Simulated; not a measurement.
`CNP` + `C[SiH](C)O[SiH3]` → `C[SiH](C)OP` + `CN[SiH3]`  (redistribution)

Calculated with an electronic-structure code (gas phase, PBE0-D4/def2-TZVP geometries, no zero-point term in ΔE). CCSD(T)/CBS adds triple-zeta CCSD(T) − MP2 to the extrapolated MP2 energy (def2 sets, frozen cores). Functionals use def2-TZVPP. One conformer a species, not always the lowest.

| species | ωB97M-V energy (Eh) |
| --- | --- |
| `CNP` | -437.77915 |
| `C[SiH](C)O[SiH3]` | -736.50770 |
| `C[SiH](C)OP` | -787.73451 |
| `CN[SiH3]` | -386.53441 |

Q: Work out ΔE.

A: ΔE = (-787.73451) + (-386.53441) − (-437.77915) − (-736.50770) = 0.01793 Eh = +47.1 kJ/mol. CCSD(T)/CBS gives +48.7 kJ/mol.

Largest T1 diagnostic among the species: 0.011.

In def2-TZVPP, CCSD(T) changes the Hartree–Fock value by −6.2 kJ/mol (the triples alone add −1.1 kJ/mol) and MP2 changes it by −4.5 kJ/mol. From PBE to PBE0 (25 % exact exchange), in def2-TZVPP and without D4, ΔE moves by +3.2 kJ/mol.

Wall-clock times of runs on species here: PBE0-D4/def2-TZVP vibrational analysis (2 runs), 58 s to 2.8 min each. They ran on 2 threads of Intel Xeon Platinum 8488C (where recorded). Some shared hosts; development build.
